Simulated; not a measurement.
Excited configurations of At I: one electron is placed in a higher orbital outside [Hg] 6p4. The ground configuration is [Hg] 6p5. Method: Dirac Kohn-Sham, PBE, spin-unpolarised, spherical densities, point nucleus; open shells are shared between the two j in proportion to 2j + 1; computed with a radial shooting solver on a logarithmic mesh with Libxc functionals. Excitation = E - E(ground); binding = E(ion) - E, where the ion is the core of charge +1; n* = 1/sqrt(2 binding) in atomic units, and the quantum defect is n - n*.

outer orbital  excitation (eV)  binding (eV)     n*  quantum defect
5f                       9.781         0.917  3.852           1.148
6d                       8.699         1.999  2.609           3.391
6f                      10.059         0.639  4.614           1.386
7s                       6.972         3.726  1.911           5.089
7p                       8.377         2.322  2.421           4.579
7d                       9.481         1.217  3.343           3.657
7f                      10.234         0.465  5.412           1.588

The Delta-SCF ionisation energy is 10.698 eV (NIST Atomic Spectra Database: 9.318 eV, measured). Self-interaction in the functional shifts the binding energies and quantum defects, so they are the method's values and not measured ones. Spin polarisation and multiplet splitting are left out, so open shells lie too high by an amount that depends on their filling. Sharing an open shell by 2j + 1 raises it above the true ground level by a part of the spin-orbit splitting, which enters the differences from NIST.

Beside tabulated values, note that spin-unpolarised runs miss the spin-polarisation part of the exchange energy of open shells.

Time and hardware: 9 timed runs behind this took 0.24 to 0.51 s of wall time each (median 0.29 s), on one thread (processor not recorded).
